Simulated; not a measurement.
Results of a calculation; reference values are marked as such.
Fl I, configuration [Rn] 5f14 6d8 7s2 7p4 (a chosen configuration; the ground configuration is not known). Level of theory: scalar-relativistic Kohn-Sham, SCAN, spin-polarised, spherical densities, finite nucleus; open shells are filled with parallel spins first (spin-orbit coupling, left out, can overturn this in heavy ions); meta-GGA in the generalised Kohn-Sham scheme; Fermi nuclear charge, rms radius 6.1 fm (estimated from 0.836 A^(1/3) + 0.57 fm) (a radial shooting solver on a logarithmic mesh with Libxc functionals).

Unscreened Slater integrals over Kohn-Sham orbitals (cm^-1). They are taken over the spin-up orbitals.

| integral | value |
|---|---|
| F0(7p,7p) | 64851 |
| F2(7p,7p) | 35294 |
| F0(7p,7s) | 74626 |
| G1(7p,7s) | 37316 |
| F0(7p,6d) | 79391 |
| F2(7p,6d) | 26950 |
| G1(7p,6d) | 11327 |
| G3(7p,6d) | 9222.3 |
| F0(7s,7s) | 94164 |
| F0(7s,6d) | 107090 |
| G2(7s,6d) | 34633 |
| F0(6d,6d) | 133680 |
| F2(6d,6d) | 71977 |
| F4(6d,6d) | 48728 |

Derived for the open shells (J is the average intra-shell exchange parameter used in DFT+U). 6d: Racah B = F2/49 - 5 F4/441 = 916.5 cm^-1, C = 35 F4/441 = 3867 cm^-1, C/B = 4.22, F4/F2 = 0.677, J = (F2 + F4)/14 = 8622 cm^-1. 7p: J = F2/5 = 7059 cm^-1.

Time and hardware: the calculation behind this needed 0.65 s on one thread (processor not recorded).
